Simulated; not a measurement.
Consider the redistribution: `[OH][In]([SH])[SH]` + `CB[SiH2]SC` → `[CH3][In]([SH])[SH]` + `CS[SiH2]BO`.

Computed with an electronic-structure code on PBE0-D4/def2-TZVP structures; ΔE is electronic, products minus reactants. CCSD(T)/CBS is the MP2 limit (def2-TZVPP, def2-QZVPP) plus CCSD(T) − MP2 in def2-TZVPP, frozen cores. Functionals use def2-TZVPP. def2 core potentials past Kr. For In outer-core shells are correlated without core-valence functions, which leaves a few kJ/mol of doubt a bond. One conformer a species, not always the lowest.

`[OH][In]([SH])[SH]`:

```xyz
7

O    -1.420   -0.519   -1.280
In    0.041   -0.051   -0.031
S    -0.472    1.687    1.490
S     2.109   -1.211   -0.141
H    -1.191   -1.226   -1.888
H    -1.710    1.823    0.981
H     2.644   -0.503    0.869
```

`CB[SiH2]SC`:

Cartesian coordinates in Å:
```
C -1.038 -1.804 -1.621
B -0.193 -0.530 -1.865
Si 0.472 0.685 -0.400
S -0.097 -0.104 1.499
C 0.622 1.144 2.604
H -2.076 -1.433 -1.705
H -0.958 -2.249 -0.628
H -0.940 -2.571 -2.393
H 0.039 -0.190 -2.994
H 1.960 0.822 -0.466
H -0.072 2.069 -0.557
H 0.184 2.125 2.420
H 1.704 1.194 2.482
H 0.393 0.840 3.625
```

`[CH3][In]([SH])[SH]`:

Z-matrix (Å, degrees):
```
C
In 1 2.137
H 1 1.089 2 110.1
H 1 1.090 2 109.5 3 -120.4
H 1 1.090 2 109.4 3 120.4
S 2 2.387 1 123.0 3 -0.9
S 2 2.391 1 124.3 3 179.1
H 6 1.343 2 93.9 1 180.0
H 7 1.343 2 93.9 1 -0.0
```

`CS[SiH2]BO`:

```xyz
12

C    -0.511    1.072    1.600
S    -1.554    1.193    0.119
Si   -0.830   -0.504   -0.960
B     1.169   -0.312   -1.276
O     2.083   -1.116   -0.691
H    -0.804    1.889    2.258
H     0.546    1.184    1.356
H    -0.675    0.128    2.120
H    -1.619   -0.526   -2.221
H    -1.123   -1.758   -0.192
H     1.617    0.564   -1.963
H     1.703   -1.815   -0.150
```

| species | PBE0-D4 energy (Eh) |
| --- | --- |
| `[OH][In]([SH])[SH]` | -1063.34599 |
| `CB[SiH2]SC` | -793.83423 |
| `[CH3][In]([SH])[SH]` | -1027.42669 |
| `CS[SiH2]BO` | -829.78909 |

Q: Work out ΔE.

A: ΔE = (-1027.42669) + (-829.78909) − (-1063.34599) − (-793.83423) = -0.03556 Eh = -0.97 eV. CCSD(T)/CBS gives -0.93 eV.

Largest T1 diagnostic among the species: 0.015.

In def2-TZVPP, CCSD(T) changes the Hartree–Fock value by −0.09 eV (the triples alone add −0.01 eV) and MP2 changes it by −0.10 eV.

Wall times of runs on species here (7 to 14 atoms): PBE0-D4/def2-TZVPP single point (4 runs), 3.5 to 4.8 s each; MP2/def2-QZVPP single point (4 runs), 14 to 41 s each; PBE0-D4/def2-TZVP relaxation (4 runs), 27 to 86 s each; PBE0-D4/def2-TZVP vibrational analysis (3 runs), 95 s to 4.3 min each; CCSD(T)/def2-TZVPP single point (4 runs), 93 s to 7.3 min each. They ran on 4 threads of Arm Neoverse V1 or Intel Xeon Platinum 8375C (where recorded). Some hosts were shared with other jobs. The program was a development build.
